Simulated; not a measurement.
Consider the redistribution: `[SiH3]O[SiH](Cl)Cl` + `C[O][Hf]([Cl])([Cl])[Cl]` → `[SiH3][O][Hf]([Cl])([Cl])[Cl]` + `CO[SiH](Cl)Cl`.

Calculated with an electronic-structure code (gas phase, PBE0-D4/def2-TZVP geometries, no zero-point term in ΔE). CCSD(T)/CBS adds triple-zeta CCSD(T) − MP2 to the extrapolated MP2 energy (def2 sets, frozen cores). DFT in def2-TZVPP. Elements past krypton have def2 core potentials. For Hf outer-core shells are correlated without core-valence functions, which leaves a few kJ/mol of doubt a bond. One conformer a species, not always the lowest.

`[SiH3]O[SiH](Cl)Cl`:

Z-matrix (Å, degrees):
```
Si
O 1 1.649
H 1 1.483 2 109.5
H 1 1.481 2 107.2 3 -119.7
H 1 1.483 2 109.6 3 120.7
Si 2 1.607 1 146.6 3 -62.2
Cl 6 2.039 2 110.0 1 56.7
Cl 6 2.039 2 110.0 1 -62.7
H 6 1.468 2 109.9 1 177.0
```

`C[O][Hf]([Cl])([Cl])[Cl]`:

```xyz
9

C     1.474    0.849   -0.315
O     0.285    0.164   -0.059
Hf   -1.310   -0.755    0.280
Cl   -1.040   -2.007    2.240
Cl   -3.027    0.816    0.540
Cl   -1.753   -2.162   -1.538
H     2.205    0.631    0.468
H     1.882    0.539   -1.280
H     1.285    1.926   -0.337
```

`[SiH3][O][Hf]([Cl])([Cl])[Cl]`:

Cartesian coordinates in Å:
```
Si 1.610 0.569 0.706
O 0.172 0.062 0.074
Hf -1.483 -0.524 -0.651
Cl -2.770 -1.418 1.080
Cl -2.562 1.313 -1.606
Cl -1.047 -2.148 -2.270
H 2.680 -0.360 0.266
H 1.509 0.566 2.185
H 1.891 1.940 0.216
```

`CO[SiH](Cl)Cl`:

Cartesian coordinates in Å:
```
C 0.638 -0.490 1.150
O 0.147 -0.788 -0.143
Si -0.574 0.236 -1.159
Cl -2.266 1.018 -0.322
Cl 0.661 1.799 -1.615
H -0.165 -0.129 1.798
H 1.048 -1.408 1.569
H 1.428 0.265 1.102
H -0.916 -0.503 -2.380
```

| level | ΔE (kJ/mol) | difference from CCSD(T)/CBS |
| --- | --- | --- |
| PBE0-D4 | 3.6 | 1.0 |
| r2SCANh-D4 | 3.3 | 0.7 |
| r2SCAN0-D4 | 3.5 | 0.9 |
| ωB97X-V | 2.6 | 0.0 |
| ωB97M-V | 2.1 | -0.5 |
| B2PLYP | 3.7 | 1.1 |
| PBE-QIDH | 3.7 | 1.1 |
| r2SCAN | 3.2 | 0.6 |
| PBE0 | 3.8 | 1.2 |
| CAM-B3LYP | 4.6 | 2.0 |
| LC-ωPBE | 4.8 | 2.2 |
| RPA@PBE/def2-TZVPP | 1.0 | -1.6 |
| HF/def2-SVP | 5.5 | 2.9 |
| CCSD/def2-TZVPP | 2.4 | -0.2 |
| SCS-MP2/def2-QZVPP | 3.3 | 0.7 |
| HF/CBS(def2) | 4.4 | 1.8 |
| CCSD(T)/CBS | 2.6 | 0 |

Largest T1 diagnostic among the species: 0.014.

Leaving LDA and LC-ωPBE aside and taking each functional with its dispersion term where it has one, the values, not all of them listed here, spread over 2.6 kJ/mol, from revPBE-D4 to CAM-B3LYP-D4.

CCSD(T)/CBS has its own doubt, a few kJ/mol and more with outer-core shells, so smaller differences from it don't rank the levels.

Wall times of runs on species here (9 atoms): PBE-D4/def2-TZVPP single point (4 runs), 2 to 10 s each on 2 to 4 threads, plus one NVIDIA H100 GPU for one of the runs; B3LYP-D4/def2-TZVPP single point (4 runs), 4 to 19 s each on 2 to 4 threads, plus one NVIDIA H100 GPU for one of the runs; LC-wPBE/def2-TZVPP single point (2 runs), 5.5 to 13 s each on 2 threads, plus one NVIDIA H100 GPU for one of the runs; PBE0-D4/def2-TZVP vibrational analysis (3 runs), 87 s to 2.3 min each on 2 to 4 threads, plus one NVIDIA H100 GPU for one of the runs. They ran on AMD EPYC 7R13 or Arm Neoverse V1 (where recorded). Some hosts and some GPUs were shared, and the program was a development build.
